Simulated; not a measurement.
Molecular dynamics of CH$_{10}$FNSi

The input (input.yaml):

```yaml
crystal:
  periodic: [false, false, false]
  atoms:
    - { symbol: Si, position_ang: [-1.5091, -0.114, -0.1669] }
    - { symbol: C, position_ang: [0.0687, -0.0155, 1.3222] }
    - { symbol: H, position_ang: [-1.1787, -0.9992, -1.2834] }
    - { symbol: H, position_ang: [-2.2912, -1.0884, 0.6545] }
    - { symbol: H, position_ang: [-2.3223, 1.0799, -0.0147] }
    - { symbol: H, position_ang: [0.6241, 0.7172, -1.403] }
    - { symbol: F, position_ang: [-0.4929, 1.1639, -1.3285] }
    - { symbol: H, position_ang: [0.7891, -0.2063, 0.1356] }
    - { symbol: "N", position_ang: [1.5869, -0.076, -0.9298] }
    - { symbol: H, position_ang: [0.7076, 0.8579, 1.4628] }
    - { symbol: H, position_ang: [0.5497, -0.9266, 1.683] }
    - { symbol: H, position_ang: [-0.7167, 0.1475, 2.0636] }
    - { symbol: H, position_ang: [1.7223, -0.9187, -1.462] }
    - { symbol: H, position_ang: [2.4626, 0.3782, -0.7335] }
magnetization:
  spin_polarized: true
basis:
  gaussian: { orbitals: "6-31G" }
hamiltonian:
  xc: pbe
md:
  timestep: 0.5
  n_steps: 150
  ensemble: nve
  temperature: 600.0
  initial_velocities: maxwell_boltzmann
  seed: 705367
```

Run as:

```bash
$ dft run input.yaml --threads 1 --pin off --max-ram 2048MiB --backend cpu --events-out ev --progress --plain --runs-dir out
```

It starts from a rough guess of a transition structure, not a stationary point.

Output, in part (one step line in 2, the closing report, with atoms numbered from 0):

```
md step     0: t =     0.00 fs  T =   600.0 K  F+E_penalty+E_count = -13269.59762600 eV  E_kin = 0.930672 eV  conserved = -13268.66695401 eV  (26 SCF iters)
md step     2: t =     1.00 fs  T =   650.3 K  F+E_penalty+E_count = -13269.67353406 eV  E_kin = 1.008660 eV  conserved = -13268.66487409 eV  (25 SCF iters)
md step     4: t =     2.00 fs  T =   761.4 K  F+E_penalty+E_count = -13269.84545774 eV  E_kin = 1.181077 eV  conserved = -13268.66438046 eV  (25 SCF iters)
md step     6: t =     3.00 fs  T =   935.4 K  F+E_penalty+E_count = -13270.12130988 eV  E_kin = 1.450853 eV  conserved = -13268.67045690 eV  (25 SCF iters)
md step     8: t =     4.00 fs  T =   968.4 K  F+E_penalty+E_count = -13270.17872833 eV  E_kin = 1.502087 eV  conserved = -13268.67664161 eV  (25 SCF iters)
md step    10: t =     5.00 fs  T =   725.6 K  F+E_penalty+E_count = -13269.79192597 eV  E_kin = 1.125546 eV  conserved = -13268.66638005 eV  (26 SCF iters)
md step    12: t =     6.00 fs  T =   625.5 K  F+E_penalty+E_count = -13269.62724878 eV  E_kin = 0.970233 eV  conserved = -13268.65701576 eV  (25 SCF iters)
md step    14: t =     7.00 fs  T =   912.6 K  F+E_penalty+E_count = -13270.09036490 eV  E_kin = 1.415625 eV  conserved = -13268.67473975 eV  (26 SCF iters)
md step    16: t =     8.00 fs  T =  1061.7 K  F+E_penalty+E_count = -13270.32033830 eV  E_kin = 1.646834 eV  conserved = -13268.67350424 eV  (25 SCF iters)
md step    18: t =     9.00 fs  T =   979.5 K  F+E_penalty+E_count = -13270.18725232 eV  E_kin = 1.519362 eV  conserved = -13268.66789075 eV  (25 SCF iters)
md step    20: t =    10.00 fs  T =   843.6 K  F+E_penalty+E_count = -13269.97295619 eV  E_kin = 1.308509 eV  conserved = -13268.66444740 eV  (27 SCF iters)
md step    22: t =    11.00 fs  T =   790.6 K  F+E_penalty+E_count = -13269.88947972 eV  E_kin = 1.226357 eV  conserved = -13268.66312273 eV  (25 SCF iters)
md step    24: t =    12.00 fs  T =   867.9 K  F+E_penalty+E_count = -13270.01132052 eV  E_kin = 1.346270 eV  conserved = -13268.66505091 eV  (25 SCF iters)
md step    26: t =    13.00 fs  T =  1013.6 K  F+E_penalty+E_count = -13270.23864866 eV  E_kin = 1.572197 eV  conserved = -13268.66645177 eV  (25 SCF iters)
md step    28: t =    14.00 fs  T =  1168.0 K  F+E_penalty+E_count = -13270.47947653 eV  E_kin = 1.811689 eV  conserved = -13268.66778790 eV  (26 SCF iters)
md step    30: t =    15.00 fs  T =  1262.8 K  F+E_penalty+E_count = -13270.63387280 eV  E_kin = 1.958732 eV  conserved = -13268.67514099 eV  (25 SCF iters)
md step    32: t =    16.00 fs  T =  1096.7 K  F+E_penalty+E_count = -13270.37740055 eV  E_kin = 1.701058 eV  conserved = -13268.67634286 eV  (25 SCF iters)
md step    34: t =    17.00 fs  T =   874.7 K  F+E_penalty+E_count = -13270.00780265 eV  E_kin = 1.356737 eV  conserved = -13268.65106549 eV  (25 SCF iters)
md step    36: t =    18.00 fs  T =  1233.8 K  F+E_penalty+E_count = -13270.59287154 eV  E_kin = 1.913698 eV  conserved = -13268.67917380 eV  (25 SCF iters)
md step    38: t =    19.00 fs  T =  1438.4 K  F+E_penalty+E_count = -13270.91234936 eV  E_kin = 2.231197 eV  conserved = -13268.68115210 eV  (25 SCF iters)
md step    40: t =    20.00 fs  T =  1212.1 K  F+E_penalty+E_count = -13270.54692330 eV  E_kin = 1.880170 eV  conserved = -13268.66675323 eV  (24 SCF iters)
md step    42: t =    21.00 fs  T =   996.1 K  F+E_penalty+E_count = -13270.20665773 eV  E_kin = 1.545044 eV  conserved = -13268.66161336 eV  (28 SCF iters)
md step    44: t =    22.00 fs  T =   990.1 K  F+E_penalty+E_count = -13270.20119862 eV  E_kin = 1.535780 eV  conserved = -13268.66541909 eV  (26 SCF iters)
md step    46: t =    23.00 fs  T =  1082.1 K  F+E_penalty+E_count = -13270.34565740 eV  E_kin = 1.678478 eV  conserved = -13268.66717971 eV  (26 SCF iters)
md step    48: t =    24.00 fs  T =  1188.6 K  F+E_penalty+E_count = -13270.51081050 eV  E_kin = 1.843712 eV  conserved = -13268.66709877 eV  (26 SCF iters)
md step    50: t =    25.00 fs  T =  1284.3 K  F+E_penalty+E_count = -13270.66422240 eV  E_kin = 1.992149 eV  conserved = -13268.67207340 eV  (26 SCF iters)
md step    52: t =    26.00 fs  T =  1213.1 K  F+E_penalty+E_count = -13270.55867039 eV  E_kin = 1.881651 eV  conserved = -13268.67701922 eV  (26 SCF iters)
md step    54: t =    27.00 fs  T =   993.0 K  F+E_penalty+E_count = -13270.19637864 eV  E_kin = 1.540212 eV  conserved = -13268.65616704 eV  (26 SCF iters)
md step    56: t =    28.00 fs  T =  1215.7 K  F+E_penalty+E_count = -13270.55727262 eV  E_kin = 1.885718 eV  conserved = -13268.67155456 eV  (25 SCF iters)
md step    58: t =    29.00 fs  T =  1481.1 K  F+E_penalty+E_count = -13270.97874852 eV  E_kin = 2.297411 eV  conserved = -13268.68133738 eV  (24 SCF iters)
md step    60: t =    30.00 fs  T =  1371.9 K  F+E_penalty+E_count = -13270.79503418 eV  E_kin = 2.128021 eV  conserved = -13268.66701308 eV  (24 SCF iters)
md step    62: t =    31.00 fs  T =  1266.3 K  F+E_penalty+E_count = -13270.62864978 eV  E_kin = 1.964256 eV  conserved = -13268.66439376 eV  (25 SCF iters)
md step    64: t =    32.00 fs  T =  1288.4 K  F+E_penalty+E_count = -13270.66607259 eV  E_kin = 1.998410 eV  conserved = -13268.66766232 eV  (25 SCF iters)
md step    66: t =    33.00 fs  T =  1331.8 K  F+E_penalty+E_count = -13270.73302867 eV  E_kin = 2.065756 eV  conserved = -13268.66727297 eV  (26 SCF iters)
md step    68: t =    34.00 fs  T =  1386.8 K  F+E_penalty+E_count = -13270.81759610 eV  E_kin = 2.151056 eV  conserved = -13268.66653976 eV  (26 SCF iters)
md step    70: t =    35.00 fs  T =  1463.9 K  F+E_penalty+E_count = -13270.94100331 eV  E_kin = 2.270622 eV  conserved = -13268.67038094 eV  (26 SCF iters)
md step    72: t =    36.00 fs  T =  1433.1 K  F+E_penalty+E_count = -13270.89956403 eV  E_kin = 2.222904 eV  conserved = -13268.67666041 eV  (25 SCF iters)
md step    74: t =    37.00 fs  T =  1214.5 K  F+E_penalty+E_count = -13270.54626844 eV  E_kin = 1.883804 eV  conserved = -13268.66246396 eV  (26 SCF iters)
md step    76: t =    38.00 fs  T =  1257.8 K  F+E_penalty+E_count = -13270.61941605 eV  E_kin = 1.950960 eV  conserved = -13268.66845595 eV  (26 SCF iters)
md step    78: t =    39.00 fs  T =  1401.5 K  F+E_penalty+E_count = -13270.85372400 eV  E_kin = 2.173882 eV  conserved = -13268.67984241 eV  (26 SCF iters)
md step    80: t =    40.00 fs  T =  1269.2 K  F+E_penalty+E_count = -13270.63516828 eV  E_kin = 1.968673 eV  conserved = -13268.66649565 eV  (25 SCF iters)
md step    82: t =    41.00 fs  T =  1176.1 K  F+E_penalty+E_count = -13270.49123448 eV  E_kin = 1.824270 eV  conserved = -13268.66696403 eV  (26 SCF iters)
md step    84: t =    42.00 fs  T =  1149.5 K  F+E_penalty+E_count = -13270.45186589 eV  E_kin = 1.783082 eV  conserved = -13268.66878341 eV  (25 SCF iters)
md step    86: t =    43.00 fs  T =  1117.4 K  F+E_penalty+E_count = -13270.39860610 eV  E_kin = 1.733237 eV  conserved = -13268.66536863 eV  (27 SCF iters)
md step    88: t =    44.00 fs  T =  1166.6 K  F+E_penalty+E_count = -13270.47435145 eV  E_kin = 1.809477 eV  conserved = -13268.66487427 eV  (25 SCF iters)
md step    90: t =    45.00 fs  T =  1306.9 K  F+E_penalty+E_count = -13270.69680062 eV  E_kin = 2.027106 eV  conserved = -13268.66969459 eV  (26 SCF iters)
md step    92: t =    46.00 fs  T =  1374.6 K  F+E_penalty+E_count = -13270.80753800 eV  E_kin = 2.132144 eV  conserved = -13268.67539401 eV  (26 SCF iters)
md step    94: t =    47.00 fs  T =  1263.4 K  F+E_penalty+E_count = -13270.62547214 eV  E_kin = 1.959728 eV  conserved = -13268.66574454 eV  (25 SCF iters)
md step    96: t =    48.00 fs  T =  1296.4 K  F+E_penalty+E_count = -13270.67949284 eV  E_kin = 2.010899 eV  conserved = -13268.66859409 eV  (26 SCF iters)
md step    98: t =    49.00 fs  T =  1403.9 K  F+E_penalty+E_count = -13270.85511150 eV  E_kin = 2.177624 eV  conserved = -13268.67748718 eV  (26 SCF iters)
md step   100: t =    50.00 fs  T =  1353.2 K  F+E_penalty+E_count = -13270.76378023 eV  E_kin = 2.099017 eV  conserved = -13268.66476354 eV  (24 SCF iters)
md step   102: t =    51.00 fs  T =  1416.8 K  F+E_penalty+E_count = -13270.86956542 eV  E_kin = 2.197643 eV  conserved = -13268.67192251 eV  (25 SCF iters)
md step   104: t =    52.00 fs  T =  1410.9 K  F+E_penalty+E_count = -13270.86163253 eV  E_kin = 2.188434 eV  conserved = -13268.67319813 eV  (25 SCF iters)
md step   106: t =    53.00 fs  T =  1244.6 K  F+E_penalty+E_count = -13270.59674986 eV  E_kin = 1.930564 eV  conserved = -13268.66618553 eV  (26 SCF iters)
md step   108: t =    54.00 fs  T =  1130.5 K  F+E_penalty+E_count = -13270.41680019 eV  E_kin = 1.753554 eV  conserved = -13268.66324587 eV  (28 SCF iters)
md step   110: t =    55.00 fs  T =  1174.6 K  F+E_penalty+E_count = -13270.48941215 eV  E_kin = 1.821925 eV  conserved = -13268.66748762 eV  (26 SCF iters)
md step   112: t =    56.00 fs  T =  1247.1 K  F+E_penalty+E_count = -13270.60625063 eV  E_kin = 1.934390 eV  conserved = -13268.67186065 eV  (26 SCF iters)
md step   114: t =    57.00 fs  T =  1256.7 K  F+E_penalty+E_count = -13270.61642269 eV  E_kin = 1.949336 eV  conserved = -13268.66708673 eV  (26 SCF iters)
md step   116: t =    58.00 fs  T =  1305.3 K  F+E_penalty+E_count = -13270.70236464 eV  E_kin = 2.024685 eV  conserved = -13268.67767981 eV  (26 SCF iters)
md step   118: t =    59.00 fs  T =  1146.2 K  F+E_penalty+E_count = -13270.45062878 eV  E_kin = 1.777954 eV  conserved = -13268.67267498 eV  (26 SCF iters)
md step   120: t =    60.00 fs  T =   978.5 K  F+E_penalty+E_count = -13270.17624874 eV  E_kin = 1.517803 eV  conserved = -13268.65844605 eV  (27 SCF iters)
md step   122: t =    61.00 fs  T =  1175.3 K  F+E_penalty+E_count = -13270.49652979 eV  E_kin = 1.822974 eV  conserved = -13268.67355626 eV  (26 SCF iters)
md step   124: t =    62.00 fs  T =  1299.8 K  F+E_penalty+E_count = -13270.69097457 eV  E_kin = 2.016084 eV  conserved = -13268.67489097 eV  (26 SCF iters)
md step   126: t =    63.00 fs  T =  1198.9 K  F+E_penalty+E_count = -13270.52792756 eV  E_kin = 1.859589 eV  conserved = -13268.66833817 eV  (26 SCF iters)
md step   128: t =    64.00 fs  T =  1067.4 K  F+E_penalty+E_count = -13270.32065944 eV  E_kin = 1.655641 eV  conserved = -13268.66501887 eV  (26 SCF iters)
md step   130: t =    65.00 fs  T =  1037.9 K  F+E_penalty+E_count = -13270.27526140 eV  E_kin = 1.609936 eV  conserved = -13268.66532574 eV  (26 SCF iters)
md step   132: t =    66.00 fs  T =  1128.5 K  F+E_penalty+E_count = -13270.41552521 eV  E_kin = 1.750380 eV  conserved = -13268.66514540 eV  (26 SCF iters)
md step   134: t =    67.00 fs  T =  1345.5 K  F+E_penalty+E_count = -13270.75605820 eV  E_kin = 2.086976 eV  conserved = -13268.66908238 eV  (26 SCF iters)
md step   136: t =    68.00 fs  T =  1513.4 K  F+E_penalty+E_count = -13271.02919621 eV  E_kin = 2.347429 eV  conserved = -13268.68176742 eV  (26 SCF iters)
md step   138: t =    69.00 fs  T =  1306.7 K  F+E_penalty+E_count = -13270.69726145 eV  E_kin = 2.026863 eV  conserved = -13268.67039834 eV  (26 SCF iters)
md step   140: t =    70.00 fs  T =  1132.8 K  F+E_penalty+E_count = -13270.41557457 eV  E_kin = 1.757166 eV  conserved = -13268.65840902 eV  (25 SCF iters)
md step   142: t =    71.00 fs  T =  1332.3 K  F+E_penalty+E_count = -13270.74161930 eV  E_kin = 2.066554 eV  conserved = -13268.67506530 eV  (25 SCF iters)
md step   144: t =    72.00 fs  T =  1422.0 K  F+E_penalty+E_count = -13270.87929607 eV  E_kin = 2.205672 eV  conserved = -13268.67362393 eV  (26 SCF iters)
md step   146: t =    73.00 fs  T =  1318.1 K  F+E_penalty+E_count = -13270.71283645 eV  E_kin = 2.044500 eV  conserved = -13268.66833620 eV  (26 SCF iters)
md step   148: t =    74.00 fs  T =  1177.3 K  F+E_penalty+E_count = -13270.49316420 eV  E_kin = 1.826190 eV  conserved = -13268.66697458 eV  (26 SCF iters)
md step   150: t =    75.00 fs  T =  1068.7 K  F+E_penalty+E_count = -13270.32316507 eV  E_kin = 1.657662 eV  conserved = -13268.66550276 eV  (27 SCF iters)
Total energy: -13270.32319956 eV, -487.6753826355 hartree
Atom 0 at    -2.041673    -0.524047     0.470423 Å, force     0.370891    -1.284032     0.098662 eV/Å
Atom 1 at    -0.691115     0.017084     1.722817 Å, force     0.022012    -0.506738    -0.568458 eV/Å
Atom 2 at    -1.514862    -1.415309    -0.744325 Å, force    -0.527648     0.512663     0.888335 eV/Å
Atom 3 at    -3.038754    -1.257330     1.496217 Å, force     0.611395     0.168403    -1.009019 eV/Å
Atom 4 at    -2.815070     0.636667    -0.012862 Å, force    -0.218227     0.487623    -0.369885 eV/Å
Atom 5 at     0.953614     1.064419    -1.922371 Å, force    -0.408658     0.372361     0.074708 eV/Å
Atom 6 at     0.157593     1.710226    -1.882649 Å, force     0.832553    -0.859402     0.076717 eV/Å
Atom 7 at     2.210506    -0.993088    -1.656110 Å, force    -0.206569    -1.010660    -0.254352 eV/Å
Atom 8 at     2.418007    -0.009255    -1.729482 Å, force     3.182946     2.699578     1.588663 eV/Å
Atom 9 at     0.153443     0.627997     1.450378 Å, force     0.316077     0.652900    -0.820081 eV/Å
Atom 10 at    -0.255668    -0.825176     2.246803 Å, force    -0.084865    -0.686259     0.391043 eV/Å
Atom 11 at    -1.318692     0.571768     2.384004 Å, force    -0.373593     0.763107     1.254010 eV/Å
Atom 12 at     3.276738     0.158344    -2.496584 Å, force    -2.610179    -0.525852     2.700858 eV/Å
Atom 13 at     2.778391     0.285297    -0.616396 Å, force    -0.906134    -0.783693    -4.051202 eV/Å
Dipole moment:     1.053848    -0.545283     0.118299 e Å
```

The run went to its last step. The conserved energy stayed within 1.3 meV per atom of its start (net change 0.1 meV per atom), so the integration is sound. The system heated up, since it started high on the potential surface and ran downhill. A run of 0.075 ps of so small a system gives no equilibrium averages. The orbitals stay closed-shell, which can raise the energy where a bond breaks towards radicals; this wasn't checked here. Limits of this set-up: no polarisation functions.

The step under study would form Si1–F7, H6–N9, C2–H8 and break Si1–C2, H6–F7, H8–N9. These pairs go: Si1–F7 2.00 → 3.92 Å, H6–N9 1.33 → 1.83 Å, C2–H8 1.40 → 4.57 Å, Si1–C2 2.17 → 1.92 Å, H6–F7 1.21 → 1.03 Å, H8–N9 1.34 → 1.01 Å. In the last frame they stand as before the step (other bonds may differ from the relaxed reactants and products). It ends as CH6Si + FH + H3N. Pairs count as bonded within 1.25 times the sum of covalent radii (0.12 Å more for H–H).

Last frame:

```xyz
14
Properties=species:S:1:pos:R:3
Si -2.042 -0.524 0.470
C -0.691 0.017 1.723
H -1.515 -1.415 -0.744
H -3.039 -1.257 1.496
H -2.815 0.637 -0.013
H 0.954 1.064 -1.922
F 0.158 1.710 -1.883
H 2.211 -0.993 -1.656
N 2.418 -0.009 -1.730
H 0.153 0.628 1.450
H -0.256 -0.825 2.247
H -1.319 0.572 2.384
H 3.277 0.158 -2.497
H 2.778 0.285 -0.616
```

Time of the run: 11 min on 1 thread of Intel(R) Xeon(R) Platinum 8375C CPU @ 2.90GHz (Ice Lake), with other jobs on the host, peak memory 0.15 GiB.
